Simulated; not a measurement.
All-electron atom: a nucleus of charge 111.75 with 111 electrons in [Rn] 5f14 6d10 7s1.

Method: Dirac Kohn-Sham, PBEsol, spin-unpolarised, spherical densities, point nucleus; computed with a radial shooting solver on a logarithmic mesh with Libxc functionals.

Energy parts (eV):
| part | energy |
|---|---|
| total | -1284820.22 |
| kinetic | 1876004.00 |
| electron-nucleus | -3599166.02 |
| Hartree | 457173.66 |
| exchange-correlation | -18831.87 |

Orbitals (lengths in bohr, moments of r in powers of bohr):
| orbital | occ. | eigenvalue (eV) | <1/r> | <r^4> | <r> | small-component weight |
|---|---|---|---|---|---|---|
| 1s1/2 | 2 | -191696.9 | 191.2 | 6.170e-08 | 0.009765 | 2.08e-01 |
| 2s1/2 | 2 | -38917.17 | 51.05 | 7.423e-06 | 0.04015 | 5.12e-02 |
| 2p1/2 | 2 | -37675.50 | 50.60 | 3.935e-06 | 0.03131 | 5.13e-02 |
| 2p3/2 | 4 | -26913.89 | 28.67 | 0.00001186 | 0.04474 | 3.87e-02 |
| 3s1/2 | 2 | -10407.02 | 17.74 | 0.0002692 | 0.1066 | 1.79e-02 |
| 3p1/2 | 2 | -9860.810 | 17.53 | 0.0002199 | 0.09893 | 1.79e-02 |
| 3p3/2 | 4 | -7259.220 | 11.68 | 0.0004868 | 0.1229 | 1.41e-02 |
| 3d3/2 | 4 | -6498.545 | 11.58 | 0.0002928 | 0.1047 | 1.40e-02 |
| 3d5/2 | 6 | -6055.880 | 10.72 | 0.0003574 | 0.1112 | 1.32e-02 |
| 4s1/2 | 2 | -2965.166 | 7.494 | 0.005079 | 0.2292 | 6.98e-03 |
| 4p1/2 | 2 | -2709.770 | 7.340 | 0.004947 | 0.2253 | 6.86e-03 |
| 4p3/2 | 4 | -1969.641 | 5.354 | 0.009796 | 0.2691 | 5.40e-03 |
| 4d3/2 | 4 | -1600.380 | 5.187 | 0.009283 | 0.2605 | 5.17e-03 |
| 4d5/2 | 6 | -1481.461 | 4.882 | 0.01092 | 0.2720 | 4.87e-03 |
| 4f5/2 | 6 | -996.6217 | 4.669 | 0.008965 | 0.2513 | 4.52e-03 |
| 4f7/2 | 8 | -961.6899 | 4.555 | 0.009669 | 0.2567 | 4.40e-03 |
| 5s1/2 | 2 | -767.3842 | 3.444 | 0.07393 | 0.4539 | 2.64e-03 |
| 5p1/2 | 2 | -655.9351 | 3.314 | 0.08171 | 0.4627 | 2.51e-03 |
| 5p3/2 | 4 | -444.4354 | 2.546 | 0.1611 | 0.5490 | 1.92e-03 |
| 5d3/2 | 4 | -290.2082 | 2.342 | 0.2145 | 0.5811 | 1.68e-03 |
| 5d5/2 | 6 | -260.4795 | 2.215 | 0.2552 | 0.6069 | 1.56e-03 |
| 5f5/2 | 6 | -79.2170 | 1.838 | 0.5744 | 0.7085 | 1.12e-03 |
| 5f7/2 | 8 | -73.0320 | 1.789 | 0.6368 | 0.7258 | 1.08e-03 |
| 6s1/2 | 2 | -140.5377 | 1.518 | 1.315 | 0.9319 | 7.75e-04 |
| 6p1/2 | 2 | -101.3321 | 1.394 | 1.802 | 0.9999 | 6.73e-04 |
| 6p3/2 | 4 | -58.1372 | 1.060 | 4.380 | 1.241 | 4.42e-04 |
| 6d3/2 | 4 | -16.3102 | 0.7829 | 17.76 | 1.662 | 2.44e-04 |
| 6d5/2 | 6 | -13.1620 | 0.7187 | 25.57 | 1.803 | 2.06e-04 |
| 7s1/2 | 1 | -15.4823 | 0.5407 | 61.97 | 2.377 | 1.15e-04 |

The highest occupied level is 6d5/2 at -13.162 eV. Summed over all electrons, <r^2> = 70.46 bohr^2, which gives a Langevin (diamagnetic) susceptibility term of -55.8 x 10^-6 cm^3/mol. The density falls to 0.001 e/bohr^3 at r = 4.07 bohr.

Run time: the calculation behind this took 0.3 s (wall time) on one thread (processor not recorded).
